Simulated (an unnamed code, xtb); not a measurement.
One start relaxed at several levels (xtb for GFN2-xTB, else the unnamed code in def2-TZVP; the unnamed code runs restricted): C4H5O2 (charge +1), drawn as O=[C+]C[C@@H]1CO1.

```xyz
11

C     -0.2007    -1.8041     1.0174
C     -0.0259     1.4199    -0.9080
O     -0.9972     0.4183    -1.1151
C      0.2350     0.0016    -0.5761
C      0.1194    -0.3796     0.8987
O     -0.4622    -2.9674     1.1144
H     -0.3206     2.1015    -0.0821
H      0.3888     1.7812    -1.8719
H      0.8422    -0.5916    -1.2928
H      1.0910    -0.1875     1.3994
H     -0.6701     0.2078     1.4162
```
Charge +1, spin multiplicity 1.

Bonds are judged by distance (1.2 times the sum of covalent radii, 1.32 for bridging hydrogen, 1.5 where pieces are held stiffly; atoms across a flat four-ring of two O, N, S or halogen bridges, and doubly bridged s-block atoms, are not joined).

```
level                first stationary point  lowering from it (kcal/mol)  final structure  point group   C–C bonds (Å)   C–O bonds (Å)   C–H bonds (Å)  lowest mode (cm⁻¹)  rough cost (core-s, shared machine)
-------------------  ----------------------  ---------------------------  ---------------  -----------  --------------  --------------  --------------  ------------------  -----------------------------------
GFN2-xTB                            minimum                          0.0       same bonds           C1  1.382 to 1.574  1.116 to 1.403  1.084 to 1.102                  55                                    -
B3LYP (VWN5)-D3(BJ)                 minimum                          0.0       same bonds           C1  1.432 to 1.550  1.114 to 1.437  1.084 to 1.097                  50                                  500
```

GFN2-xTB: Another start of this set ends 31.5 kcal/mol lower at this level (C1=COC=[O+]C1; Cs).
B3LYP (VWN5)-D3(BJ): Another start of this set ends 28.6 kcal/mol lower at this level (C3H5 + CO2, closest contact C···O 2.57 Å; C1).
